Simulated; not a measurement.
Basis-set series for C₂H₃BrFN (`N=C(Br)CF`). Total charge 0; spin multiplicity 1. The geometry is a stationary point of PBE0-D4/def2-TZVP. It is one conformer, not always the lowest.

| functional | basis | functions | energy (Eh) | HOMO (eV) | LUMO (eV) |
| --- | --- | --- | --- | --- | --- |
| PBE0-D4 | def2-SVP | 103 | -2805.71407 | -8.19 | -0.84 |
| PBE0-D4 | def2-QZVPP | 407 | -2806.36492 | -8.37 | -1.15 |
| ωB97M-V | def2-SVP | 103 | -2806.03244 | -10.43 | 1.51 |
| ωB97M-V | def2-QZVPP | 407 | -2806.68786 | -10.64 | 1.05 |

**Question.** Give the rows for def2-TZVPP. (Estimate.)

**Answer.** Computed: 
```csv
functional,basis,functions,energy (Eh),HOMO (eV),LUMO (eV)
PBE0-D4,def2-TZVPP,214,-2806.30005,-8.34,-1.08
ωB97M-V,def2-TZVPP,214,-2806.62545,-10.61,1.18
```

Positive LUMOs are unbound and depend on the basis. Scalar relativity is left out up to krypton.

Wall-clock times of runs on this molecule (8 atoms): PBE0-D4/def2-SVP single point, 0.85 s; PBE0-D4/def2-TZVP vibrational analysis, 79 s. They ran on 4 threads of AMD EPYC 7R13. The hosts were shared, and the program was a development build.
